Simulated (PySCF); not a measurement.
Input for PySCF:
```python
from pyscf import gto, scf, dft, tdscf

mol = gto.Mole()
mol.atom = '''
    Se    0.09634014   -0.00791666    0.40711553
    F    -0.08836816    1.36245012   -0.78926260
    O    -0.17139873   -1.31699401   -0.72908502
    H    -1.10906137   -1.45693277   -0.90588425
'''
mol.basis = 'cc-pvdz'
mol.verbose = 4
mol.build()

mf = dft.RKS(mol)
mf.xc = 'camb3lyp'
mf.kernel()
td = mf.TDA()
td.nstates = 2
td.kernel()
td.analyze()
```

Q: Give the HOMO-LUMO gap at the level CAMB3LYP/cc-pVDZ, TDA (PySCF).

A: 7.56 eV

Q: What is the computed number of basis functions (CAMB3LYP/cc-pVDZ, TDA)?

A: 60

Q: Estimate the dipole moment that CAMB3LYP/cc-pVDZ, TDA returns for this input.

A: 2.48 D
